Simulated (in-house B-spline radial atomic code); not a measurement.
Successive ionisation energies of roentgenium; each step leads to the configuration of the next row (after the last: [Ne] 3s2 3p4). NIST's values go from ground level to ground level; the uncertainty of those that are theory runs from under 0.1 % in few-electron ions to several per cent in heavy many-electron ones. Computed with a B-spline radial code for spherical atoms: non-relativistic Hartree-Fock, average of the configuration, point nuclei.

For ions that NIST doesn't list, the configuration is carried over from the isoelectronic series.

This level leaves out relativity, spin-orbit splitting included, which matters for heavy ions.

```json
{"ion": "Rg86+", "configuration": "[Ar] 3d7", "ionisation energy (eV)": "12666.8", "highest orbital": "3d", "largest mean radius (bohr)": "0.13353"}
{"ion": "Rg87+", "configuration": "[Ar] 3d6", "ionisation energy (eV)": "12883.4", "highest orbital": "3d", "largest mean radius (bohr)": "0.1331"}
{"ion": "Rg88+", "configuration": "[Ar] 3d5", "ionisation energy (eV)": "13101.5", "highest orbital": "3d", "largest mean radius (bohr)": "0.13267"}
{"ion": "Rg89+", "configuration": "[Ar] 3d4", "ionisation energy (eV)": "?", "highest orbital": "?", "largest mean radius (bohr)": "?"}
{"ion": "Rg90+", "configuration": "[Ar] 3d3", "ionisation energy (eV)": "13542.1", "highest orbital": "3d", "largest mean radius (bohr)": "0.13183"}
{"ion": "Rg91+", "configuration": "[Ar] 3d2", "ionisation energy (eV)": "?", "highest orbital": "?", "largest mean radius (bohr)": "?"}
{"ion": "Rg92+", "configuration": "[Ar] 3d1", "ionisation energy (eV)": "13988.5", "highest orbital": "3d", "largest mean radius (bohr)": "0.13099"}
{"ion": "Rg93+", "configuration": "[Ne] 3s2 3p6", "ionisation energy (eV)": "14573.6", "highest orbital": "3p", "largest mean radius (bohr)": "0.13057"}
{"ion": "Rg94+", "configuration": "[Ne] 3s2 3p5", "ionisation energy (eV)": "14763.4", "highest orbital": "3p", "largest mean radius (bohr)": "0.13027"}
```

(1) Fill in the row of Rg89+.

(2) Fill in the row of Rg91+.

Results:

(1) ionisation energy (eV): 13321.1; highest orbital: 3d; largest mean radius (bohr): 0.13225.

(2) ionisation energy (eV): 13764.6; highest orbital: 3d; largest mean radius (bohr): 0.13141.

Run times: 10 timed runs behind this needed 0.02 to 0.05 s of wall time each (median 0.04 s), on one thread (processor not recorded).
